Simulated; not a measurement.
Consider the ligand exchange at the Si–S bond: `N=C([SiH3])S[SiH3]` + `NBO` → `OBN[SiH3]` + `N=C([SiH3])S`.

Gas-phase electronic energies from the program, PBE0-D4/def2-TZVP geometries. CCSD(T)/CBS adds triple-zeta CCSD(T) − MP2 to the extrapolated MP2 energy (def2 sets, frozen cores). This one scheme is used for every species. DFT in def2-TZVPP. B3LYP here is the variant with VWN-RPA as its local correlation; programs differ in this. One conformer a species, not always the lowest.

```
             level  ΔE (kJ/mol)  difference from CCSD(T)/CBS
            PBE-D4         15.6                         12.1
          B3LYP-D4          4.9                          1.4
           ωB97M-V          3.4                         -0.1
            B2PLYP          0.2                         -3.3
               PBE         12.2                          8.7
            r2SCAN          6.5                          3.0
              PBE0          9.0                          5.5
             B3LYP         -0.5                         -4.0
     HF/def2-TZVPP        -12.2                        -15.7
    MP2/def2-TZVPP          3.0                         -0.5
SCS-MP2/def2-TZVPP         -1.6                         -5.1
CCSD(T)/def2-TZVPP          0.8                         -2.7
     HF/def2-QZVPP        -13.2                        -16.7
    MP2/def2-QZVPP          4.2                          0.7
SCS-MP2/def2-QZVPP         -0.4                         -3.9
    CCSD/CBS(def2)          0.3                         -3.2
       CCSD(T)/CBS          3.5                            0
```

Largest T1 diagnostic among the species: 0.014.

In def2-TZVPP, CCSD(T) changes the Hartree–Fock value by +13.0 kJ/mol (the triples alone add +3.1 kJ/mol) and MP2 changes it by +15.2 kJ/mol. From PBE to PBE0 (25 % exact exchange), in def2-TZVPP and without D4, ΔE moves by −3.2 kJ/mol.

CCSD(T)/CBS has its own doubt, a few kJ/mol and more with outer-core shells, so smaller differences from it don't rank the levels.

Wall times of runs on species here (7 to 12 atoms): PBE-D4/def2-TZVPP single point (4 runs), 1.5 to 3.3 s each on 2 to 4 threads; B97M-V/def2-TZVPP single point (3 runs), 3.8 to 9 s each on 2 threads; MP2/def2-QZVPP single point (3 runs), 18 to 38 s each on 2 to 4 threads; PBE0-D4/def2-TZVP vibrational analysis (3 runs), 62 s to 2.1 min each on 2 threads. They ran on various AMD EPYC, Arm Neoverse and Intel Xeon processors (where recorded). Some hosts were shared, so the times are rough. The program was a development build.
